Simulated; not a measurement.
Question: Species: At6+. Configuration: [Xe] 4f14 5d10 6s1. Calculated with a radial shooting solver on a logarithmic mesh with Libxc functionals: scalar-relativistic Kohn-Sham, LDA (Slater exchange, VWN5 correlation), spin-polarised, spherical densities, finite nucleus; open shells are filled with parallel spins first (spin-orbit coupling, left out, can overturn this in heavy ions); Fermi nuclear charge, rms radius 5.5391 fm. Some entries of the table are withheld. Estimate them.

| orbital | occ. | eigenvalue (eV) | <r> (bohr) | <1/r> (bohr^-1) |
|---|---|---|---|---|
| 1s up | 1 | -95855.41 | 0.01530 | 107.1 |
| 1s down | 1 | -95855.35 | 0.01530 | 107.1 |
| 2s up | 1 | -17439.12 | 0.06435 | 25.19 |
| 2s down | 1 | -17439.09 | 0.06435 | 25.19 |
| 2p up | 3 | -14855.68 | 0.05884 | 21.85 |
| 2p down | 3 | -14855.66 | 0.05884 | 21.85 |
| 3s up | 1 | -4308.396 | 0.1661 | 9.329 |
| 3s down | 1 | -4308.364 | 0.1661 | 9.329 |
| 3p up | 3 | -3575.096 | 0.1686 | 8.369 |
| 3p down | 3 | -3575.064 | 0.1686 | 8.369 |
| 3d up | 5 | -2858.284 | 0.1529 | 7.832 |
| 3d down | 5 | -2858.254 | 0.1529 | 7.832 |
| 4s up | 1 | -1067.944 | 0.3636 | 4.040 |
| 4s down | 1 | -1067.895 | 0.3635 | 4.040 |
| 4p up | 3 | -827.5827 | 0.3887 | 3.612 |
| 4p down | 3 | -827.5288 | 0.3886 | 3.612 |
| 4d up | 5 | -559.3104 | 0.4065 | 3.255 |
| 4d down | 5 | -559.2508 | 0.4065 | 3.255 |
| 4f up | 7 | -265.5997 | 0.4175 | 2.885 |
| 4f down | 7 | -265.5368 | 0.4174 | 2.885 |
| 5s up | 1 | -256.6150 | 0.7868 | 1.749 |
| 5s down | 1 | -256.4872 | 0.7865 | 1.749 |
| 5p up | 3 | -186.7284 | 0.8910 | 1.507 |
| 5p down | 3 | -186.5432 | 0.8900 | 1.509 |
| 5d up | 5 | (1) | 1.095 | 1.195 |
| 5d down | 5 | (2) | 1.091 | 1.200 |
| 6s up | 1 | -82.5098 | 1.729 | 0.7524 |
| 6s down | 0 | -81.3718 | 1.727 | 0.7544 |

Answer: 
(1) 5d up eigenvalue (eV): -108.6571
(2) 5d down eigenvalue (eV): -108.2531

Run time: the run behind this took 0.28 s of wall time on one thread (processor not recorded).
